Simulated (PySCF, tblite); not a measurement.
Isomers of C8H6N (doublet state). Computed values, GFN2-xTB/tblite, gas phase, harmonic and unscaled. This tight-binding method is rough: wavenumbers can miss measured ones by several per cent, in bad cases by 10 to 20. One conformer each. Open shells enter through the occupations alone, without spin polarisation, and single modes of such species can be off by tens of per cent.

Electronic energies: B3LYP/pcH-1 single points on the GFN2-xTB geometries (PySCF, gas phase).

| SMILES | electronic energy, lowest = 0 (kcal/mol) |
| --- | --- |
| [CH2]C#Cc1ccccn1 | 0.0 |
| C=C1[C]=CC(CC#N)=C1 | 35.2 |
| [H]/[C]=C1\C=CC(CC#N)=C1 | 30.2 |

Q: How do GFN2-xTB zero-point energies change the relative energies?

A: 
```
                  SMILES  ZPE (kcal/mol)  of it from modes above 1550 cm⁻¹  electronic (kcal/mol)  with ZPE, lowest = 0 (kcal/mol)  lowest mode (cm⁻¹)  rings
        [CH2]C#Cc1ccccn1            67.9                              31.7                    0.0                              0.0                  80      1
[H]/[C]=C1\C=CC(CC#N)=C1            67.8                              36.9                   30.2                             30.1                  29      1
     C=C1[C]=CC(CC#N)=C1            68.3                              36.8                   35.2                             35.6                  28      1
```

The zero-point energies span 0.5 kcal/mol, from `[H]/[C]=C1\C=CC(CC#N)=C1` to `C=C1[C]=CC(CC#N)=C1`. The order is unchanged.

Q: And how do the electronic energies of GFN2-xTB itself compare?

A: `[CH2]C#Cc1ccccn1` 0.0; `[H]/[C]=C1\C=CC(CC#N)=C1` 42.0; `C=C1[C]=CC(CC#N)=C1` 47.6 kcal/mol, lowest = 0. Against the energies above, taken from the same isomer `[CH2]C#Cc1ccccn1`, the largest difference is 12.4 kcal/mol.

Q: What do entropy and thermal enthalpy add at 298.15 K and 1 bar (rigid rotor, harmonic oscillator, one conformer each)?

A: 
```tsv
SMILES	point group	symmetry number	S (cal/(mol K))	H − H(0) (kcal/mol)	ZPE + H − H(0) − TS (kcal/mol)
[CH2]C#Cc1ccccn1	Cs	1	90.5	5.81	46.7
[H]/[C]=C1\C=CC(CC#N)=C1	C1	1	92.8	5.88	46.0
C=C1[C]=CC(CC#N)=C1	C1	1	92.9	5.88	46.5
```

S holds R ln(2S + 1) for the spin.

Wall time of the runs with 15 atoms in the input: PySCF (3 runs), 85 s to 3 min each. They ran on one thread of AMD EPYC or Arm Neoverse V2. The hosts were shared with other jobs.
